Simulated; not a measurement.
Total energies of SiMeF3 (CH3F3Si) from the program at PBE-D4/def2-TZVP, gas phase (1 Eh = 27.2114 eV = 2625.5 kJ/mol). The reference geometry is relaxed at PBE-D4/def2-SVP.

```tsv
state	geometry	energy (Eh)
charge 0 singlet	reference	-628.83618
charge 1 doublet	reference	-628.37778
charge 1 doublet	relaxed at PBE-D4/def2-SVP	-628.41222
free Si atom (triplet)	–	-289.22285
free C atom (triplet)	–	-37.79597
free H atom (doublet)	–	-0.49962
free F atom (doublet)	–	-99.66912
```

Question: Work out the vertical ionisation energy to the doublet.

Answer: E(charge 1 doublet) − E(charge 0 singlet) = -628.37778 − (-628.83618) = 0.45840 Eh = 12.47 eV. For comparison, −ε of the highest occupied level is 8.98 eV at this level, 3.49 eV less.

Question: How much does the charge 1 doublet relax, and what is the adiabatic ionisation energy?

Answer: Relaxation: -628.37778 − (-628.41222) = 0.03444 Eh = 0.94 eV. Adiabatic ionisation energy: 0.42396 Eh = 11.54 eV, without zero-point energy. 

Question: What is the binding energy per atom against free atoms?

Answer: Atoms: 1 × (-289.22285) + 1 × (-37.79597) + 3 × (-0.49962) + 3 × (-99.66912) = -627.52504 Eh. Binding: -627.52504 − (-628.83618) = 1.31114 Eh = 35.68 eV, or 4.46 eV for each of 8 atoms (no zero-point energy, no counterpoise term).

Timing: 3 timed runs behind this (PBE-D4/def2-TZVP single point; inputs of 8 atoms) needed 1.4 to 2.5 s of wall time each, on 4 threads of Arm Neoverse V2. Launch command: `dft run in.yaml --threads 4 --pin off --events-out ev --progress --plain --max-ram 3916MiB`. The hosts were shared with other jobs. The program was a development build.
